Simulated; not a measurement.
Ionisation of neutral francium, [Rn] 7s1, to [Rn] as the strength of local exchange is varied. All-electron calculation, Dirac Kohn-Sham, Slater X-alpha exchange (alpha = 2/3 is LDA exchange), no correlation, spin-unpolarised, spherical densities, point nucleus. Program: a radial shooting solver on a logarithmic mesh with Libxc functionals.

alpha  E(Fr) (hartree)  exchange (hartree)  IE (eV)  -e of the level emptied (eV)  <r> of it (bohr)
0.582      -24254.8337           -358.0626    3.221                 1.431 (7s1/2)             5.935
0.632      -24285.6148           -389.3216    3.384                 1.573 (7s1/2)             5.790
0.667      -24307.1850           -411.2496    3.500                 1.676 (7s1/2)             5.695
0.766      -24368.3021           -473.4831    3.838                 1.981 (7s1/2)             5.444
0.773      -24372.6294           -477.8951    3.863                 2.004 (7s1/2)             5.428
0.804      -24391.8022           -497.4525    3.972                 2.104 (7s1/2)             5.356
0.975      -24497.8336           -605.8758    4.602                 2.694 (7s1/2)             5.000
1.023      -24527.6795           -636.4754    4.787                 2.870 (7s1/2)             4.911

NIST Atomic Spectra Database: 4.073 eV (measured). The Delta-SCF value meets it near alpha = 0.83. Spin polarisation and multiplet splitting are left out, so open shells lie too high by an amount that depends on their filling.

Beside tabulated values, note that spin-unpolarised runs miss the spin-polarisation part of the exchange energy of open shells.

Timing: 16 timed runs behind this needed 0.17 to 0.2 s of wall time each (median 0.18 s), on one thread (processor not recorded).
